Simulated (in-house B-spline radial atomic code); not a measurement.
Configurations of Bk V (Bk4+), with energies counted from [Rn] 5f7. Method: Dirac-Hartree-Fock, average of configuration, Fermi nucleus of rms radius 5.81532 fm. Calculated with a radial B-spline atomic code at the basis-set limit. Energies include first-order Breit, QED and recoil terms.

Occupations are held fixed; configurations that lie above the ionisation limit could autoionise.

```tsv
configuration	E - E(ref) (eV)	highest orbital	its <r> (bohr)
[Rn] 5f6 6g1	43.306	6g7/2	8.602
[Rn] 5f6 10s1	43.706	10s1/2	11.2
[Xe] 4f14 5d10 5f7 6s2 6p5 8g1	65.814	8g7/2	16.89
[Xe] 4f14 5d10 5f7 6s2 6p5 10g1	67.754	10g7/2	27.6
[Xe] 4f14 5d9 5f7 5g1 6s2 6p6	167.22	5g7/2	5.384
[Xe] 4f14 5d9 5f7 6s2 6p6 9s1	167.76	9s1/2	7.82
```

Problem. Order these further configurations by energy, lowest first.
A. [Xe] 4f14 5d9 5f7 6s2 6p6 8p1
B. [Rn] 5f6 8g1
C. [Xe] 4f14 5d9 5f7 6s2 6p6 8s1
D. [Rn] 5f6 7s1
E. [Xe] 4f14 5d9 5f7 6s2 6p6 8g1

Solution. D (15.439 eV), B (47.481 eV), C (160.33 eV), A (163.66 eV), E (175.55 eV).

Problem. How far above the reference does [Xe] 4f14 5d10 5f7 6s2 6p5 6d1 lie?

Solution. 31.605 eV; its least bound orbital is 6d5/2 with <r> = 2.207 bohr.

Timing: 13 timed runs behind this took 1.6 to 4.2 s of wall time each (median 1.8 s), on one thread (processor not recorded).
